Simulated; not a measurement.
The numbers below are computed, except where a source is named.
Spin polarisation of the 5f3 shell in U+. Start: [Rn] 5f(up 1.5, down 1.5) 7s2; electrons of 5f are moved from spin down to spin up, other shells keep equal spins. Code: a radial shooting solver on a logarithmic mesh with Libxc functionals. Model: non-relativistic Kohn-Sham, PBE, spin-polarised, spherical densities, point nucleus.

moment (Bohr magnetons)  E - E(0) (eV)  e(5f up) (eV)  e(5f down) (eV)  7s down minus up (eV)
0                                0.000        -17.710          -17.710                  0.000
0.75                            -0.085        -17.930          -17.476                  0.039
1.5                             -0.340        -18.136          -17.228                  0.077
2.25                            -0.766        -18.329          -16.967                  0.116
3                               -1.362        -18.509          -16.691                  0.155

At moment 3 the spin-polarisation energy is -1.362 eV and the 5f exchange splitting 1.818 eV, that is 0.606 eV per Bohr magneton; E = -I m^2/4 would give I = 0.605 eV.

Run times: 5 timed runs behind this took 0.19 to 0.2 s of wall time each (median 0.19 s), on one thread (processor not recorded).
